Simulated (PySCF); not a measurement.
C2H7BS. Atoms are numbered in the order given.

```xyz
11

B      0.1521    -0.2273     0.2762
C      1.5706    -0.8607     0.0249
H      1.5486    -1.9455     0.2233
H      2.2806    -0.4372     0.7576
H      1.9852    -0.6963    -0.9799
C     -0.6522    -0.5296     1.5933
H     -1.0223    -1.5696     1.5362
H     -1.5193     0.1212     1.7759
H      0.0071    -0.4965     2.4763
S     -0.4930     0.8320    -1.0267
H     -1.6627     1.1894    -0.4515
```

Geometry optimised at PBE0-D3(BJ)/def2-SVP. Other conformers were not sampled.

All values below come from PBE0/def2-TZVP in PySCF.

ESP charges are fitted to the potential on shells at 1.4 to 2.0 van der Waals radii. Atomic charges (e):

```
atom  Mulliken  meta-Löwdin  ESP fit    IAO
----  --------  -----------  -------  -----
B1        0.12         0.10     0.65   0.15
C2       -0.44        -0.46    -0.84  -0.58
H3        0.14         0.13     0.21   0.16
H4        0.14         0.14     0.20   0.17
H5        0.13         0.12     0.23   0.15
C6       -0.43        -0.46    -1.00  -0.58
H7        0.15         0.14     0.24   0.17
H8        0.12         0.12     0.22   0.15
H9        0.14         0.13     0.26   0.16
S10      -0.21        -0.05    -0.36  -0.04
H11       0.15         0.10     0.19   0.09
```

Question: Give the Mayer and Wiberg (Löwdin basis) orders of the bonds. (Estimate from the structure and the level; the computed values follow.)

Answer: 
```
bond     Mayer  Wiberg
-------  -----  ------
B1–C2     1.05    1.34
C2–H3     0.94    0.85
C2–H4     0.93    0.84
C2–H5     0.96    0.87
B1–C6     1.05    1.34
C6–H7     0.93    0.84
C6–H8     0.96    0.87
C6–H9     0.94    0.85
B1–S10    1.39    1.95
S10–H11   0.95    0.96
```
